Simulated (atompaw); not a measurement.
**Pseudopotential generation for Yb: PAW (atompaw), PBE, scalar-relativistic.**

atompaw 4.2.0.5 input, output lines left out:

```
Yb 70
GGA-PBE scalarrelativistic loggrid 2001 logderivrange -4 5 226
6 6 5 4 0 0
6 1 0
5 2 0
0 0 0
c
c
c
c
c
v
c
c
c
v
v
c
c
v
v
3
3.00 2.75 2.10 1.70
y
1.95
n
n
y
4.2
n
y
0.25
n
custom polynom2 7 10 vanderbiltortho sinc
4 1 ultrasoft
3.00
3.00
1.85
2.30
3.00
3.00
1.00
1.00
```

All-electron outer shells of the reference configuration (PBE, scalar-relativistic, ld1.x):

| shell | level (eV) | outermost node (bohr) | outermost maximum (bohr) |
| --- | --- | --- | --- |
| 4d | -177.93 | 0.24 | 0.49 |
| 5s | -54.92 | 0.58 | 1.07 |
| 5p | -27.42 | 0.62 | 1.24 |
| 6s | -3.92 | 1.47 | 3.28 |
| 4f | -3.01 | – | 0.49 |
| 6p | -1.11 | 1.81 | 4.66 |
| 5d | -0.67 | 0.70 | 2.12 |

Question: Does the generator finish with these settings?

Answer: Yes, a potential is produced.

Question: Does the potential have ghost states?

Answer: Ghost state, extra bound levels that the all-electron valence spectrum of the same l lacks: s at -3.6 eV (other channels not judged). A true bound ghost makes a file unfit for plane-wave use. The logarithmic derivative shows an extra or strongly shifted pseudo pole above the reference energy (p near 0.02 Ry).

Question: Is the overlap operator S = 1 + Σ q|β⟩⟨β| positive definite (Bessel basis up to 400 Ry)?

Answer: Yes: its lowest eigenvalue is 0.37 (p channel).

Cost: the atompaw run behind this took 29 s (wall time) on one thread (processor not recorded).
